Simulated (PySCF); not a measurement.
Ga(OH)3(NH3) (GaH₆NO₃), SMILES N.[OH][Ga]([OH])[OH] (of its parts, which are bonded in the computed structure), neutral, multiplicity 1.

Geometry optimised at r2SCAN-D4/def2-SVP. The values are those of a single conformer.

Vertical ionisation energy (IE) and electron affinity (EA) in eV. Rows of orbital energies are one-electron estimates. Where ΔSCF, EOM or ADC give a negative EA the extra electron is unbound and the value depends on the basis.

```tsv
level	IE	EA
−ε(HOMO), −ε(LUMO), HF/def2-TZVP (PySCF)	…	…
−ε(HOMO), −ε(LUMO), PBE/def2-TZVP (PySCF)	6.13	0.95
```

Problem. Some entries are withheld; supply them. (The exact figures need the calculation; the answer reports its results.)

Solution. 
- −ε(HOMO), −ε(LUMO), HF/def2-TZVP (PySCF), IE: 12.24
- −ε(HOMO), −ε(LUMO), HF/def2-TZVP (PySCF), EA: -2.64
